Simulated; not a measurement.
`[CH3][SnH2][NH][SiH3]` + `CBN` → `[SiH3][NH][SnH3]` + `CBNC` at 600 K and 1 bar (redistribution).

Calculated with an electronic-structure code (gas phase, PBE0-D4/def2-TZVP geometries, no zero-point term in ΔE). CCSD(T)/CBS is the MP2 limit (def2-TZVPP, def2-QZVPP) plus CCSD(T) − MP2 in def2-TZVPP, frozen cores. Elements past krypton have def2 core potentials. For Sn outer-core shells are correlated without core-valence functions, which leaves a few kJ/mol of doubt a bond. One conformer a species, not always the lowest.

| species | CCSD(T)/CBS energy (Eh) | H − E (kJ/mol) | S (J/(mol·K)) |
| --- | --- | --- | --- |
| `[CH3][SnH2][NH][SiH3]` | -601.29183 | 313.1 | 513.9 |
| `CBN` | -121.21267 | 244.5 | 338.1 |
| `[SiH3][NH][SnH3]` | -562.01692 | 220.6 | 453.5 |
| `CBNC` | -160.46148 | 330.9 | 390.3 |

H − E and S are ideal-gas, rigid-rotor, harmonic terms from PBE0-D4/def2-TZVP, for one conformer and one mirror image of each species. 1 Eh = 2625.50 kJ/mol, R = 8.31446 J/(mol·K).

Q: By hand: ΔE, ΔH, ΔS and ΔG.

A: ΔE = (-562.01692) + (-160.46148) − (-601.29183) − (-121.21267) = 0.02610 Eh = 68.5 kJ/mol. Δ(H − E) = 220.6 + 330.9 − 313.1 − 244.5 = -6.1, so ΔH = 62.4 kJ/mol. ΔS = 453.5 + 390.3 − 513.9 − 338.1 = -8.2 J/(mol·K). ΔG = 62.4 − 600 × (-8.2)/1000 = 67.3 kJ/mol.

Q: By hand: the equilibrium constant, and the temperature at which ΔG would vanish if ΔH and ΔS stayed fixed.

A: log₁₀ K = −ΔG/(RT ln 10) = -5.9. ΔH and −TΔS have one sign here, so there is no such temperature.

The number of gas molecules stays the same, so ΔS is small and ΔH decides. A doubt of 5 kJ/mol in ΔE shifts log₁₀ K by 0.4 here. Other conformers and mirror images would add mixing entropy, several J/(mol·K) or more a flexible species. Modes under 60 cm⁻¹, often nearly free rotors, make the harmonic entropy too high. These are equilibria of isolated gas molecules and say nothing of rates. Largest T1 diagnostic: 0.012 (customary marks: 0.02 for closed shells, 0.045 for open ones).

ΔS is within the doubt of such terms, so its sign, and with it that verdict, could turn.

Wall times of runs on species here (9 to 13 atoms): PBE0-D4/def2-TZVPP single point (4 runs), 1.8 to 4.9 s each; MP2/def2-QZVPP single point (4 runs), 12 to 31 s each; PBE0-D4/def2-TZVP relaxation (4 runs), 11 s to 1.9 min each; CCSD(T)/def2-TZVPP single point (4 runs), 25 s to 5.6 min each; PBE0-D4/def2-TZVP vibrational analysis (4 runs), 65 s to 3.5 min each. They ran on 2 to 4 threads of Arm Neoverse V1 (where recorded). Some hosts were shared, so the times are rough. The program was a development build.
